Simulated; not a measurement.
Steps of a relaxation of `N[SiH2]CS[SiH3]` with RKS PBE-D4/def2-SVP.

```sh
$ dft run in.yaml --threads 2 --pin off --events-out ev --progress --plain --max-ram 22528MiB --backend cpu
```

```yaml
crystal:
  periodic: [false, false, false]
  atoms:
    - {symbol: N, position_ang: [-0.728000, 1.951000, 1.620100]}
    - {symbol: Si, position_ang: [-1.560600, 1.020100, 0.445600]}
    - {symbol: C, position_ang: [-0.577900, -0.452500, -0.057500]}
    - {symbol: S, position_ang: [1.135400, 0.105300, -0.714800]}
    - {symbol: Si, position_ang: [2.082200, -1.761500, -1.114100]}
    - {symbol: H, position_ang: [-1.274400, 2.894800, 1.684400]}
    - {symbol: H, position_ang: [0.175000, 2.231600, 1.252300]}
    - {symbol: H, position_ang: [-1.783800, 1.936400, -0.706900]}
    - {symbol: H, position_ang: [-2.850600, 0.639600, 1.074100]}
    - {symbol: H, position_ang: [-0.374600, -1.097200, 0.848700]}
    - {symbol: H, position_ang: [-1.082000, -1.037600, -0.783900]}
    - {symbol: H, position_ang: [3.440300, -1.458800, -1.643900]}
    - {symbol: H, position_ang: [2.146200, -2.473800, 0.164500]}
    - {symbol: H, position_ang: [1.239800, -2.526500, -2.039700]}
basis:
  gaussian: {orbitals: def2-SVP}
hamiltonian: {xc: pbe, dispersion: d4}
relax: {f_tol: 0.03, max_steps: 200}
```

Positions (Å) and forces (eV/Å) along the path, 9 of 14 steps:

```xyz
14
step=1 energy=-29238.3721 eV
N    -0.728    1.951    1.620   -0.844    2.320    1.163
Si   -1.561    1.020    0.446   -0.652    0.647   -0.324
C    -0.578   -0.453   -0.058    2.379   -0.137    1.323
S     1.135    0.105   -0.715   -0.993    0.557    0.151
Si    2.082   -1.762   -1.114   -0.168    0.426    0.205
H    -1.274    2.895    1.684    1.081   -1.777    0.175
H     0.175    2.232    1.252    0.762    0.136   -0.062
H    -1.784    1.936   -0.707   -0.357   -0.157   -0.692
H    -2.851    0.640    1.074   -0.383   -0.303   -0.061
H    -0.375   -1.097    0.849   -0.206    0.304   -0.461
H    -1.082   -1.038   -0.784   -0.760   -0.987   -1.309
H     3.440   -1.459   -1.644    0.159    0.022   -0.126
H     2.146   -2.474    0.165    0.201   -0.575    0.565
H     1.240   -2.526   -2.040   -0.218   -0.477   -0.548
14
step=3 energy=-29238.8189 eV
N    -0.697    1.976    1.637   -0.144    0.478   -0.201
Si   -1.587    1.087    0.411   -0.226    0.058   -0.173
C    -0.548   -0.417   -0.051    0.566   -0.124   -0.186
S     1.095    0.168   -0.745   -0.271   -0.162    0.127
Si    2.045   -1.744   -1.074   -0.025   -0.044    0.017
H    -1.182    2.857    1.879    0.151   -0.227    0.131
H     0.242    2.254    1.309   -0.056   -0.145    0.090
H    -1.916    1.828   -0.880    0.058   -0.053    0.147
H    -2.895    0.614    0.997    0.076    0.046    0.026
H    -0.360   -1.031    0.855   -0.020    0.000   -0.008
H    -1.055   -1.047   -0.812   -0.059    0.034    0.030
H     3.404   -1.462   -1.654   -0.039    0.034    0.025
H     2.196   -2.537    0.207   -0.033    0.080   -0.079
H     1.247   -2.575   -2.050    0.020    0.024    0.056
14
step=4 energy=-29238.6920 eV rejected
N    -0.783    2.053    1.497    0.833    0.153    0.221
Si   -1.628    1.065    0.313    0.734    0.563    1.204
C    -0.476   -0.445   -0.053   -1.059    0.560    0.101
S     1.087    0.160   -0.779    0.001   -0.075   -0.010
Si    2.040   -1.742   -1.084    0.085    0.090   -0.045
H    -1.078    2.878    2.049   -0.272   -0.579   -0.531
H     0.246    2.118    1.377   -0.470   -0.109   -0.034
H    -1.910    1.822   -0.939   -0.187   -0.148   -0.474
H    -2.894    0.637    0.991   -0.195   -0.193   -0.218
H    -0.338   -1.038    0.877    0.118    0.096   -0.040
H    -1.093   -1.046   -0.758    0.322   -0.191   -0.161
H     3.385   -1.400   -1.654    0.044   -0.105   -0.041
H     2.185   -2.484    0.211    0.039   -0.049    0.102
H     1.243   -2.608   -2.018    0.006   -0.013   -0.072
14
step=5 energy=-29238.8456 eV
N    -0.683    1.961    1.577   -0.221    0.439    0.056
Si   -1.615    1.086    0.381    0.120    0.037    0.031
C    -0.541   -0.410   -0.056    0.082   -0.135   -0.125
S     1.075    0.180   -0.733    0.010   -0.015   -0.021
Si    2.035   -1.723   -1.059   -0.012    0.020    0.018
H    -1.119    2.828    1.939    0.255   -0.316   -0.090
H     0.284    2.167    1.282   -0.151   -0.025    0.087
H    -1.938    1.812   -0.908   -0.026   -0.014    0.013
H    -2.908    0.620    0.995    0.009    0.028    0.016
H    -0.366   -1.017    0.855   -0.012   -0.005    0.065
H    -1.048   -1.048   -0.808   -0.053   -0.030   -0.045
H     3.389   -1.426   -1.639    0.004    0.010    0.004
H     2.184   -2.497    0.227   -0.005    0.014   -0.013
H     1.238   -2.563   -2.022   -0.001   -0.007    0.003
14
step=6 energy=-29238.8543 eV
N    -0.716    2.001    1.577    0.142   -0.183   -0.180
Si   -1.604    1.091    0.373    0.010    0.078    0.111
C    -0.534   -0.421   -0.066   -0.052    0.032    0.040
S     1.074    0.167   -0.754    0.035    0.000   -0.032
Si    2.041   -1.733   -1.071   -0.005    0.000    0.013
H    -1.121    2.857    1.960   -0.090    0.068    0.020
H     0.272    2.167    1.347   -0.052   -0.008    0.031
H    -1.937    1.798   -0.921    0.003    0.007   -0.015
H    -2.897    0.630    0.991   -0.017   -0.014   -0.015
H    -0.363   -1.012    0.858    0.021   -0.029    0.007
H    -1.058   -1.064   -0.806   -0.003    0.046    0.020
H     3.393   -1.431   -1.652   -0.002    0.001    0.001
H     2.192   -2.496    0.220    0.002    0.004   -0.006
H     1.244   -2.583   -2.028    0.009   -0.002    0.004
14
step=7 energy=-29238.8569 eV
N    -0.703    1.971    1.584    0.059   -0.057   -0.078
Si   -1.606    1.096    0.369    0.028    0.072    0.088
C    -0.550   -0.419   -0.084    0.006    0.017   -0.006
S     1.035    0.167   -0.829    0.016    0.003   -0.017
Si    2.038   -1.725   -1.067    0.010    0.006   -0.003
H    -1.106    2.826    1.975   -0.023    0.011    0.009
H     0.289    2.128    1.367   -0.049   -0.006    0.001
H    -1.923    1.827   -0.917   -0.011   -0.003   -0.009
H    -2.905    0.645    0.981   -0.021   -0.009   -0.019
H    -0.344   -0.992    0.843   -0.003   -0.044    0.017
H    -1.093   -1.074   -0.798   -0.004    0.016    0.006
H     3.391   -1.419   -1.646   -0.008    0.002    0.003
H     2.190   -2.435    0.253    0.002    0.000    0.008
H     1.273   -2.627   -2.000    0.000   -0.008    0.001
14
step=9 energy=-29238.8589 eV
N    -0.674    1.945    1.584   -0.056    0.066    0.040
Si   -1.609    1.102    0.375    0.043   -0.010   -0.001
C    -0.576   -0.416   -0.115    0.016   -0.038   -0.028
S     1.002    0.163   -0.887    0.004    0.007    0.011
Si    2.048   -1.716   -1.050   -0.058   -0.029    0.009
H    -1.075    2.787    2.010    0.035   -0.044   -0.015
H     0.309    2.114    1.344    0.000   -0.002   -0.010
H    -1.935    1.852   -0.899   -0.008    0.000    0.004
H    -2.909    0.655    0.990    0.008    0.008    0.006
H    -0.360   -1.015    0.795   -0.011    0.019   -0.017
H    -1.141   -1.049   -0.832    0.008   -0.011   -0.006
H     3.396   -1.410   -1.639   -0.005    0.018    0.004
H     2.209   -2.370    0.299    0.005    0.011   -0.014
H     1.303   -2.671   -1.947    0.019    0.006    0.016
14
step=10 energy=-29238.8594 eV
N    -0.655    1.929    1.582   -0.037    0.105    0.076
Si   -1.609    1.105    0.378    0.017   -0.061   -0.031
C    -0.592   -0.415   -0.148   -0.013   -0.029    0.000
S     0.984    0.165   -0.923    0.005   -0.082    0.016
Si    2.044   -1.712   -1.031   -0.007    0.007   -0.007
H    -1.053    2.759    2.035    0.059   -0.072   -0.036
H     0.323    2.106    1.327   -0.012    0.004    0.002
H    -1.945    1.869   -0.885   -0.013   -0.006    0.019
H    -2.900    0.656    1.010    0.009    0.018   -0.010
H    -0.372   -1.034    0.750   -0.021    0.050   -0.039
H    -1.167   -1.031   -0.871    0.015   -0.002    0.007
H     3.385   -1.392   -1.629    0.007   -0.006    0.000
H     2.224   -2.326    0.336   -0.021    0.028   -0.040
H     1.321   -2.709   -1.904    0.013    0.044    0.042
14
step=14 energy=-29238.8613 eV
N    -0.612    1.890    1.574   -0.012   -0.014   -0.012
Si   -1.610    1.102    0.379    0.014    0.007    0.003
C    -0.627   -0.419   -0.206   -0.012    0.024    0.005
S     0.944    0.163   -0.987    0.016   -0.020   -0.009
Si    2.049   -1.688   -0.999   -0.014    0.007    0.007
H    -0.986    2.705    2.067    0.006   -0.001   -0.004
H     0.358    2.068    1.291   -0.008   -0.001   -0.001
H    -1.982    1.898   -0.854    0.004   -0.003    0.008
H    -2.888    0.660    1.042    0.000   -0.001   -0.003
H    -0.404   -1.048    0.680    0.003   -0.013    0.008
H    -1.214   -1.019   -0.933    0.001    0.002    0.004
H     3.390   -1.376   -1.598    0.000    0.001    0.001
H     2.220   -2.228    0.398   -0.003    0.005   -0.015
H     1.349   -2.737   -1.825    0.007    0.007    0.008
```

Run time 29 s (2 threads of an AMD EPYC 7R13 on a shared host); peak host memory 0.24 GiB.
